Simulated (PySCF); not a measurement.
Isomers of CH8Si3. Gas-phase values, no solvent. One relaxed conformer stands for each flexible species; it need not be the lowest. Strings in code marks are SMILES.

The four lowest singlet excitations (Tamm–Dancoff). Level of theory: ωB97X-D3(BJ)/def2-TZVP // PBE0-D3(BJ)/def2-TZVP (PySCF). Excitations are Tamm–Dancoff values on a coarser integration grid. The basis has no diffuse functions, so Rydberg states are missing or too high.

| state | energy (eV) | wavelength (nm) | oscillator strength |
|---|---|---|---|
| S1 | 4.06 | 305 | 0.002 |
| S2 | 4.22 | 293 | 0.461 |
| S3 | 5.35 | 232 | 0.000 |
| S4 | 5.57 | 223 | 0.001 |

Task: Identify which member gives these states.
(A) `[SiH2]=C[SiH2][SiH3]` (Si–C–Si–Si torsion 0°)
(B) `C[Si](=[SiH2])[SiH3]`
(C) `C1[SiH2][SiH2][SiH2]1`
(D) `[SiH2]=C([SiH3])[SiH3]`

Result: B, `C[Si](=[SiH2])[SiH3]`
